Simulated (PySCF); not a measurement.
**31P chemical shifts**

[PySCF 2.14: shieldings: GIAO PBE0/pcSseg-1; geometry from GFN2-xTB; non-relativistic Hamiltonian; in vacuum; one averaged value for each set of equivalent atoms; a single conformation]

Shieldings were converted by a linear fit to measured shifts: 31P (scatter 18.1 ppm rms vs H3PO4, solution or neat liquid). Occasional misses reach two or three times the rms, and more in compound classes unlike the fitted ones.

(1) Give the 31P shifts of `Cc1coc(C=O)p1`, `CSc1pcpc(C)p1`, `CC(C)[P@H](=S)C[SiH3]`, `C=Cc1pcc(C)pc1C#N`.

(2) Match the shifts 197.9, 169.7, 85.1, 13.2, -203.8 ppm to `Cc1cpc(C=O)o1`, `CC[P@@H](=O)C[SiH3]`, `COCP=C=O`, `COc1cccpc1C`, `Cc1cpc(C2CC2)o1`.

Answers

(1) 
```csv
compound,environment,δ (ppm)
Cc1coc(C=O)p1,"phosphorus bonded to 2 C, in a 5-membered ring",169.2
[CH3:1][S:2][c:3]1[p:4][cH:5][p:6][c:7]([CH3:8])[p:9]1,"P6: phosphorus bonded to 2 C, in a 6-membered ring",210.3
[CH3:1][S:2][c:3]1[p:4][cH:5][p:6][c:7]([CH3:8])[p:9]1,"P9: phosphorus bonded to 2 C, in a 6-membered ring",206.1
[CH3:1][S:2][c:3]1[p:4][cH:5][p:6][c:7]([CH3:8])[p:9]1,"P4: phosphorus bonded to 2 C, in a 6-membered ring",165.8
CC(C)[P@H](=S)C[SiH3],"phosphorus bonded to 2 C, S, H",18.4
[CH2:1]=[CH:2][c:3]1[p:4][cH:5][c:6]([CH3:7])[p:8][c:9]1[C:10]#[N:11],"P8: phosphorus bonded to 2 C, in a 6-membered ring",240.4
[CH2:1]=[CH:2][c:3]1[p:4][cH:5][c:6]([CH3:7])[p:8][c:9]1[C:10]#[N:11],"P4: phosphorus bonded to 2 C, in a 6-membered ring",212.7
```

(2) 197.9: COc1cccpc1C (phosphorus bonded to 2 C, in a 6-membered ring); 169.7: Cc1cpc(C=O)o1 (phosphorus bonded to 2 C, in a 5-membered ring); 85.1: Cc1cpc(C2CC2)o1 (phosphorus bonded to 2 C, in a 5-membered ring); 13.2: CC[P@@H](=O)C[SiH3] (phosphorus bonded to 2 C, O, H); -203.8: COCP=C=O (phosphorus bonded to 2 C).

Run times: 9 timed runs behind this (PBE0/pcSseg-1 NMR shielding; inputs of 11 to 20 atoms) needed 21 s to 1.7 min of wall time each (median 45 s), on one thread of various Arm Neoverse processors (where recorded). Some hosts were shared, so the times are rough.
